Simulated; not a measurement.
C2H7Cl4NSn, closed shell: at a first-order saddle point.

in.yaml

```yaml
crystal:
  periodic: [false, false, false]
  atoms:
    - {symbol: Sn, position_ang: [-0.862580, -0.609768, 1.428277]}
    - {symbol: Cl, position_ang: [2.585313, -1.393462, 0.430758]}
    - {symbol: Cl, position_ang: [-1.111648, -2.875575, 1.339828]}
    - {symbol: Cl, position_ang: [0.119959, 0.119220, 3.353995]}
    - {symbol: Cl, position_ang: [-2.949176, 0.360219, 1.259930]}
    - {symbol: H, position_ang: [1.412183, -0.629676, 0.040014]}
    - {symbol: N, position_ang: [0.215271, 0.043772, -0.198537]}
    - {symbol: C, position_ang: [0.490603, 1.479422, -0.181013]}
    - {symbol: C, position_ang: [-0.320162, -0.416596, -1.478588]}
    - {symbol: H, position_ang: [-0.410708, 2.077286, -0.350294]}
    - {symbol: H, position_ang: [0.938274, 1.760765, 0.773614]}
    - {symbol: H, position_ang: [1.213372, 1.702921, -0.970663]}
    - {symbol: H, position_ang: [-0.460116, -1.498569, -1.456488]}
    - {symbol: H, position_ang: [-1.269241, 0.067596, -1.730179]}
    - {symbol: H, position_ang: [0.408555, -0.187653, -2.260755]}
basis:
  gaussian: {orbitals: def2-TZVPP}
hamiltonian: {xc: {name: wB97X-V}}
```

Command:

```bash
dft run in.yaml --threads 4 --pin off --events-out ev --progress --plain --max-ram 66560MiB --backend cuda --devices 0, --max-vram 37GiB
```

Output of the program:

```
Functional definition: wB97X-V
  name "wB97X-V"
  cite "Mardirossian & Head-Gordon, Phys. Chem. Chem. Phys. 16, 9904 (2014) doi:10.1039/C3CP54374A"
  cite "Becke, J. Chem. Phys. 107, 8554 (1997) doi:10.1063/1.475007"
  cite "Vydrov & Van Voorhis, J. Chem. Phys. 133, 244103 (2010) doi:10.1063/1.3521275"
  parameter omega = 0.3/bohr
  parameter cx = 0.167
  parameter cx1 = 0.603
  parameter cx2 = 1.194
  parameter css0 = 0.556
  parameter css1 = -0.257
  parameter cos0 = 1.219
  parameter cos1 = -1.850
  parameter b = 6.0
  parameter c = 0.01
  exchange = spin_sum(e_x_unif_sr(omega)*poly(b97_u_x, 1 - cx, cx1, cx2)) + cx*exact_x_sr(omega) + exact_x_lr(omega)
  correlation = spin_sum(e_c_pw_same_spin*poly(b97_u_same, css0, css1))
      + integral(e_c_pw_opposite_spin*poly(b97_u_opposite, cos0, cos1)) + vv10(b, c)
2600 factors; their error is unknown
497 factors; integrals over basis functions are off by at most 1.3e-5 eV
mean field evaluation 1: about -59593.5680 eV, gradient 4.6e1 eV
mean field evaluation 2: about -59595.0458 eV, gradient 4.2e1 eV
mean field evaluation 4: about -59598.4327 eV, gradient 2.8e0 eV
mean field evaluation 8: about -59598.4639 eV, gradient 4.7e-2 eV
mean field evaluation 16: about -59598.5685 eV, gradient 1.4e-4 eV
mean field -59598.56853963 eV, -2190.2069964707 hartree, gradient 2.5e-5 eV, S^2 0.000000; 0 other end points of the search recorded, 0 dependent functions left out
reference -59598.56853711 eV, -2190.2069963780 hartree; 58, 58 occupied and 351, 351 virtual orbitals, 2600 factors
Total energy: -59598.56853711 eV, -2190.2069963780 hartree
```

The run took 6 s on 4 CPU threads of an AMD EPYC 7R13 and a share of one NVIDIA H100 (shared host), with 1 GiB of host memory at its peak.
